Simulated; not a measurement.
Computed with an electronic-structure code on PBE0-D4/def2-TZVP structures; ΔE is electronic, products minus reactants. CCSD(T)/CBS is the MP2 limit (def2-TZVPP, def2-QZVPP) plus CCSD(T) − MP2 in def2-TZVPP, frozen cores. This one scheme is used for every species. Functionals use def2-TZVPP. B3LYP here is the variant with VWN-RPA as its local correlation; programs differ in this. Each species was taken in one conformer, which may not be the lowest.

Consider the cleavage of the Si–P bond: `CO[SiH2]P` + `CCO` → `CCO[SiH2]OC` + PH₃.

`CO[SiH2]P`:

Cartesian coordinates in Å:
```
C 0.645 -0.270 1.751
O 0.155 -1.018 0.662
Si 0.134 -0.448 -0.878
P -1.167 1.390 -1.028
H 0.085 0.662 1.885
H 0.538 -0.874 2.654
H 1.705 -0.023 1.621
H -0.331 -1.581 -1.711
H 1.499 -0.020 -1.305
H -2.366 0.658 -1.234
H -0.897 1.525 -2.417
```

`CCO`:

```xyz
9

C    -0.302    0.810   -0.293
C     0.392   -0.527   -0.153
O     0.462   -0.971    1.187
H    -0.293    1.145   -1.334
H     0.195    1.567    0.318
H    -1.347    0.747    0.024
H     1.428   -0.454   -0.490
H    -0.101   -1.278   -0.787
H    -0.434   -1.039    1.528
```

`CCO[SiH2]OC`:

Z-matrix (Å, degrees):
```
C
C 1 1.508
H 1 1.093 2 110.4
H 1 1.092 2 110.6 3 120.1
H 1 1.092 2 110.5 3 -120.0
O 2 1.417 1 109.5 3 179.0
H 2 1.098 1 110.3 3 -59.8
H 2 1.097 1 110.4 3 58.5
Si 6 1.636 2 123.7 1 161.0
O 9 1.637 6 113.7 2 67.0
H 9 1.483 6 110.5 2 -49.9
H 9 1.483 6 104.5 2 -172.6
C 10 1.409 9 123.4 6 66.1
H 13 1.097 10 111.7 9 45.9
H 13 1.095 10 111.2 9 -75.3
H 13 1.091 10 108.4 9 165.3
```

PH₃:

Cartesian coordinates in Å:
```
P 0.179 -0.202 -0.514
H -0.695 -0.925 0.340
H -0.554 1.005 -0.369
H 1.069 0.122 0.544
```

(1) Is it downhill or uphill in electronic energy at CCSD(T)/CBS, and by how much? (Best estimate.)

(2) What do these levels give: r2SCAN-D4, PBE0-D4, B3LYP-D4, ωB97M-V, B2PLYP, PBE0, MP2/def2-TZVPP, MP2/def2-QZVPP, SCS-MP2/def2-QZVPP, HF/CBS(def2), MP2/CBS(def2), CCSD/CBS(def2)? (An estimate is asked.)

Largest T1 diagnostic among the species: 0.013.

## Answers

(1) Computed: Downhill: ΔE = -0.97 eV.

(2) The program gave: r2SCAN-D4 -0.93, PBE0-D4 -0.83, B3LYP-D4 -1.00, ωB97M-V -1.00, B2PLYP -1.02, PBE0 -0.83, MP2/def2-TZVPP -1.02, MP2/def2-QZVPP -1.00, SCS-MP2/def2-QZVPP -1.05, HF/CBS(def2) -1.19, MP2/CBS(def2) -0.98, CCSD/CBS(def2) -1.00 eV.

In def2-TZVPP, CCSD(T) changes the Hartree–Fock value by +0.17 eV (the triples alone add +0.03 eV) and MP2 changes it by +0.15 eV. From PBE to PBE0 (25 % exact exchange), in def2-TZVPP and without D4, ΔE moves by −0.05 eV.

Wall-clock times of runs on species here (4 to 16 atoms): PBE0-D4/def2-TZVPP single point (4 runs), 0.65 to 4 s each on 2 to 4 threads, plus one NVIDIA H100 GPU for one of the runs; B97M-V/def2-TZVPP single point (3 runs), 2.4 to 5.5 s each on 2 to 3 threads, plus one NVIDIA H100 GPU for one of the runs; MP2/def2-QZVPP single point (3 runs), 5.5 to 21 s each on 2 to 4 threads, plus one NVIDIA H100 GPU for one of the runs; PBE0-D4/def2-TZVP vibrational analysis (3 runs), 8.5 to 77 s each on 2 to 3 threads, plus one NVIDIA H100 GPU for one of the runs. The processor was Intel Xeon Platinum 8259CL (where recorded). Some hosts and some GPUs were shared with other jobs. The program was a development build.
